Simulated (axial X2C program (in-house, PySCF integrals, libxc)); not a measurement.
# LrH: properties at the nuclei

Calculated with an in-house all-electron X2C program for linear molecules (integrals from PySCF): two-component X2C with atomic mean-field Coulomb and Gaunt terms, Gaussian nuclei, basis Lr dyall-cv3z, H dyall-v3z with contracted cores.

R = 1.959 Å (near the PBE0 minimum at charge 0 of the determinant lowest at the starting distance; the state shown can have its own minimum elsewhere).

Determinant lowest in the PBE0 search, Ω = 0 (closed shell), highest spinor 43% Lr s, 25% Lr d, 20% Lr p:

```csv
level,qzz Lr (a.u.),qzz H (a.u.),μ (D)
PBE0,-13.66,0.05,-2.17
HF,-17.54,0.06,-1.91
BHandHLYP,-14.89,0.05,-2.26
LDA,-11.99,0.05,-2.20
BP86,-12.22,0.05,-2.22
```

Determinant 1.68 eV from it at PBE0 and this distance, Ω = 1 (⟨Sz⟩ = -0.96, ⟨Lz⟩ = 1.96 at PBE0), spin on the atoms Lr -0.86, H -0.09:

| level | Eeff magnitude (GV/cm) | Ws magnitude Lr (kHz) | A∥/gI Lr (MHz) | qzz Lr (a.u.) | A∥/gI H (MHz) | qzz H (a.u.) | μ (D) |
| --- | --- | --- | --- | --- | --- | --- | --- |
| PBE0 | 270 | 533 | -10500 | -5.71 | -26.1 | 0.06 | -2.70 |
| HF | 353 | 698 | -12300 | -10.00 | -22.5 | 0.07 | -3.15 |
| BHandHLYP | 315 | 621 | -11200 | -6.80 | -31.5 | 0.06 | -2.81 |
| LDA | 246 | 483 | -9350 | -4.42 | -28.7 | 0.05 | -2.22 |
| BP86 | 237 | 467 | -9630 | -4.45 | -28.6 | 0.06 | -2.41 |

Eeff is the effective electric field on the electron electric dipole moment in this Ω state and Ws the scalar–pseudoscalar constant of the nucleus named (defined with the proton number Z and per Ω); A∥ (defined per Ω) follows by multiplying with gI = μI/(I μN); qzz is the electric field gradient, eQq0 = 234.96 MHz × Q/barn × qzz; μ is positive if the H end (last atom) is positive. The operators were transformed with the bare-nucleus X2C matrices; with these basis sets, hyperfine constants and field gradients can be off by tens of per cent, and where levels differ in sign neither size nor sign is settled.

Each state is one determinant with collinear spin, which with several unpaired electrons need not be a pure state. Unrestricted Hartree–Fock can overshoot spin polarisation at the nuclei. With several open shells hyperfine constants can be off by a factor of several. Open-shell Ω = 0 determinants with evenly filled partner blocks cannot be reached by this program, so the Ω shown need not be the lowest component. The search compared states at one distance, so a state with another bond length can lie lower. PBE0 term energies can be off by some tenths of an eV.

Cost: of two timed runs behind this (inputs of 2 atoms), the shorter needed 2.9 s of wall time and the longer 5.1 s, on one thread of Arm Neoverse V2. The hosts were shared with other jobs.
